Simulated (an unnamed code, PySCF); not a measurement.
tellurium atom (Te), triplet (core potentials on Te). Base run: PySCF with CASSCF(4,6)/def2-SVP.

Input for PySCF:
```python
from pyscf import gto, scf, mcscf
import numpy

mol = gto.M(
    atom='''
Te    0.00000000    0.00000000    0.00000000
''',
    basis='def2-svp',
    ecp={'Te': 'def2-svp'},
    spin=2,
    verbose=4,
)

mf = scf.ROHF(mol)
mf.kernel()
mc = mcscf.CASSCF(mf, 6, 4)
mc.fix_spin_(ss=2.0)
mc.kernel()
occ = numpy.linalg.eigvalsh(mc.fcisolver.make_rdm1(mc.ci, mc.ncas, mc.nelecas))[::-1]
ss = mc.fcisolver.spin_square(mc.ci, mc.ncas, mc.nelecas)[0]
print('natural occupations', occ.round(4), ' <S^2>', round(ss, 4))
```

Programs used: unnamed code, PySCF; a row that names a program was run with it.

Variants of this job, named by their change:

```csv
change,ΔE vs base (mEh),natural occupations,<S^2> of the state
base,0.000,1.97 1.00 1.00 0.01 0.01 0.01,2.00
orbitals = fixed (CASCI),[?],2.00 1.00 1.00 0.00 0.00 0.00,2.00
"active space = 8 electrons, 6 orbitals",9.235,2.00 1.99 1.99 1.00 1.00 0.01,2.00
solver = newton,13.748,1.99 1.00 1.00 0.01 0.00 0.00,2.00
conv_tol = 1e-5,0.001,1.97 1.00 1.00 0.01 0.01 0.01,2.00
"code = unnamed; correction = SC-NEVPT2, all electrons",-79.110,-,-
fix_spin_ = off,0.000,1.97 1.00 1.00 0.01 0.01 0.01,2.00
"active space = 6 electrons, 5 orbitals",9.436,1.99 1.99 1.00 1.00 0.01,2.00
"active space = 8 electrons, 9 orbitals",[?],[?],2.00
orbitals = fixed (CASCI); correction = SC-NEVPT2,-74.989,2.00 1.00 1.00 0.00 0.00 0.00,2.00
correction = SC-NEVPT2,[?],1.97 1.00 1.00 0.01 0.01 0.01,2.00
```

Problem. Some entries are withheld; supply them.

Solution. 
- orbitals = fixed (CASCI), ΔE vs base (mEh): 18.756
- active space = 8 electrons, 9 orbitals, ΔE vs base (mEh): -26.362
- active space = 8 electrons, 9 orbitals, natural occupations: 2.00 1.98 1.97 1.00 1.00 0.02 0.01 0.01 0.01
- correction = SC-NEVPT2, ΔE vs base (mEh): -77.672

Active orbitals are taken around the Fermi level unless the row says otherwise; CASSCF can end in different local minima, and two programs can end on different orbitals. State-averaged rows give the lowest state.

Open shells are given as the SCF converged; they aren't shown to be the lowest states, and a large step between rows can be another state.
